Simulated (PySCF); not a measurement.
**Dipole moment and polarisability of In(NH2tBu)H3**

In(NH2tBu)H3, C4H14InN.
Structure used (PBE0-D3(BJ)/def2-SVP), in Å, numbered top down from 1:
```
atom  x, y, z in Å
In1    1.0606   -0.0813   -2.6237
N2     1.0235   -0.0502   -0.2235
C3    -0.2172    0.0171    0.5871
C4     0.1404    0.0010    2.0744
C5    -0.9417    1.3115    0.2336
C6    -1.0765   -1.1936    0.2390
H7     1.5557   -0.8835    0.0346
H8     1.6280    0.7390    0.0128
H9     0.6836   -0.9195    2.3426
H10   -0.7660    0.0467    2.6964
H11    0.7721    0.8636    2.3407
H12   -0.3197    2.1909    0.4669
H13   -1.1880    1.3475   -0.8373
H14   -1.8733    1.3967    0.8113
H15   -1.3252   -1.2083   -0.8320
H16   -0.5532   -2.1337    0.4764
H17   -2.0122   -1.1747    0.8161
H18    2.8090   -0.0978   -2.6516
H19    0.2441    1.4223   -2.9530
H20    0.2184   -1.5794   -2.9114
```

Level: CAM-B3LYP/def2-SVPD (PySCF), static field, nuclei fixed, core orbitals frozen in the response. The polarisability tensor in these axes (au):

```
x   100.96  -0.12  -5.47
y    -0.12  99.12   0.40
z    -5.47   0.40 107.93
```

Diagonalise the tensor; give its mean and Δα, where Δα² is half the sum of the squared differences of the eigenvalues.

Principal values 97.95, 99.12 and 110.94 au; mean 102.67 au = 15.21 Å³ = 16.93 × 10⁻⁴⁰ C²·m²/J; Δα = 12.45 au (12 % of the mean).

What is the dipole moment, and where does it point?

(-0.66, 0.09, 4.94) D, 4.99 D in size, pointing from the negative to the positive side. Measured along this direction, the outermost atoms are H18, H20 and H19 at the negative end and H10 at the positive end.

In a dilute gas of rigid molecules at 500 K, how does the orientational term μ²/3kT compare with the electronic polarisability?

In Gaussian units μ²/3kT = 120.16 Å³ against 15.21 Å³, a ratio of 7.90; the Debye molar polarisation (4π/3)N_A(α + μ²/3kT) is 341.5 cm³/mol, leaving out the vibrational part.

Along which axes do the principal values lie, and how far do the nuclei extend along each?

Largest value along (-0.48, 0.03, 0.88), where the nuclei span 6.41 Å; middle along (0.08, 1.00, 0.01), 4.33 Å; least along (0.87, -0.08, 0.48), 3.34 Å. The response follows the extents in order.

What molar refraction does this α imply?

Lorentz–Lorenz: R = (4π/3)N_A α = 2.5225 cm³/(mol·Å³) × 15.21 Å³ = 38.4 cm³/mol, in the limit of long wavelengths.

Isolated species at its PBE0-D3(BJ)/def2-SVP geometry, gas phase. Atoms past krypton carry effective core potentials; spin–orbit coupling is left out.

Run time: the TDDFT CAM-B3LYP/def2-SVPD run behind this (20 atoms in its input) took 92 s (wall time) on one thread of Arm Neoverse V1, with a peak memory of 1.4 GiB. The host was shared with other jobs, which can slow a run.
